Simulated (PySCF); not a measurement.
Relativity neglected, single conformer, no solvent, equivalent nuclei averaged. Geometry from GFN2-xTB; σ from GIAO-PBE0/pcSseg-1; PySCF.

Chemical shifts δ = σref − σ; TMS for 1H (σ = 31.72 ppm), 13C (σ = 186.93 ppm), all at this level. Shifts are as computed. Against solution values, carbons near 30 ppm lie about +3 ppm off and those near 130 ppm about +5 ppm; carbons on Cl a further +6 ppm. Of 1211 compounds with measured shifts, 218 miss one by over three times the rms of a fit or turn the order of signals round; such compounds aren't used in these exercises. Carbons bonded to Cl come out too deshielded.

(1) Order these molecules by the shift of their most shielded carbon, lowest δ first.
A. F[C@@H]1C[C@@]12C[C@H]2Cl
B. [SiH3]c1nncc(Cl)n1
C. C=C1C[SiH](Cl)C1

(2) Order these molecules by the shift of their most deshielded carbon, lowest δ first.
A. ClCC1=CC[SiH2]1
B. F[C@@H]1C[C@@]12C[C@H]2Cl
C. [SiH3]c1nncc(Cl)n1
D. C=C1C[SiH](Cl)C1
E. CC(=O)C/P=C/C(F)(F)F

(3) How many 13C and 1H signals does each give (equivalence by symmetry and fast rotation, but not about amide C–N or C=N bonds)? `C=C1C[SiH](Cl)C1`, `CC(=O)C/P=C/C(F)(F)F`, `[SiH3]c1nncc(Cl)n1`, `F[C@@H]1C[C@@]12C[C@H]2Cl`, `ClCC1=CC[SiH2]1`

Results:

(1) A (16.6 ppm, three-membered-ring carbon), C (34.5 ppm, allylic sp3 CH2 bonded to Si), B (156.0 ppm, aromatic CH next to a ring nitrogen).

(2) B (78.0 ppm, three-membered-ring carbon), D (149.8 ppm, fully substituted alkene carbon), A (156.6 ppm, alkene CH), C (179.0 ppm, substituted aromatic carbon next to a ring nitrogen), E (205.3 ppm, ketone carbonyl carbon).

(3) C=C1C[SiH](Cl)C1: 3 C, 4 H; CC(=O)C/P=C/C(F)(F)F: 5 C, 3 H; [SiH3]c1nncc(Cl)n1: 3 C, 2 H; F[C@@H]1C[C@@]12C[C@H]2Cl: 5 C, 6 H; ClCC1=CC[SiH2]1: 4 C, 4 H.

Cost: 5 timed runs behind this (PBE0/pcSseg-1 NMR shielding; inputs of 12 to 16 atoms) needed 20 to 96 s of wall time each (median 50 s), on one thread of Arm Neoverse V1 or Intel Xeon at 2.5 GHz (where recorded). Some hosts were shared, so the times are rough.
